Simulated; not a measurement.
All-electron atom: Cm in [Rn] 5f7 6d1 7s2 (the NIST ground configuration). All-electron calculation, scalar-relativistic Kohn-Sham, r2SCAN, spin-polarised, spherical densities, finite nucleus; open shells are filled with parallel spins first (spin-orbit coupling, left out, can overturn this in heavy ions); meta-GGA in the generalised Kohn-Sham scheme; Fermi nuclear charge, rms radius 5.8153 fm. Program: a radial shooting solver on a logarithmic mesh with Libxc functionals.

Unscreened Slater integrals over Kohn-Sham orbitals (eV). They are taken over the spin-up orbitals.

\begin{tabular}{lr}
integral & value \\ \hline
F0(6d,6d) & 8.2515 \\
F2(6d,6d) & 4.1381 \\
F4(6d,6d) & 2.6785 \\
F0(6d,7s) & 7.1460 \\
G2(6d,7s) & 2.8502 \\
F0(6d,5f) & 10.635 \\
F2(6d,5f) & 3.1453 \\
F4(6d,5f) & 1.6156 \\
G1(6d,5f) & 1.7527 \\
G3(6d,5f) & 1.2931 \\
G5(6d,5f) & 0.96822 \\
F0(6d,6p) & 10.171 \\
F2(6d,6p) & 4.3843 \\
G1(6d,6p) & 4.5417 \\
G3(6d,6p) & 2.8156 \\
F0(7s,7s) & 6.5473 \\
F0(7s,5f) & 8.3288 \\
G3(7s,5f) & 0.44368 \\
F0(7s,6p) & 8.0915 \\
G1(7s,6p) & 0.74651 \\
F0(5f,5f) & 20.584 \\
F2(5f,5f) & 10.161 \\
F4(5f,5f) & 6.6106 \\
F6(5f,5f) & 4.8445 \\
F0(5f,6p) & 16.518 \\
F2(5f,6p) & 7.3316 \\
G2(5f,6p) & 4.8696 \\
G4(5f,6p) & 3.5843 \\
F0(6p,6p) & 14.682 \\
F2(6p,6p) & 7.9990 \\
\end{tabular}

Derived for the open shells (J is the average intra-shell exchange parameter used in DFT+U). 5f: F4/F2 = 0.651, F6/F2 = 0.477, J = (286 F2 + 195 F4 + 250 F6)/6435 = 0.8401 eV. 6d: Racah B = F2/49 - 5 F4/441 = 0.05408 eV, C = 35 F4/441 = 0.2126 eV, C/B = 3.93, F4/F2 = 0.647, J = (F2 + F4)/14 = 0.4869 eV.

The calculation behind this took 0.27 s of wall time on one thread (processor not recorded).
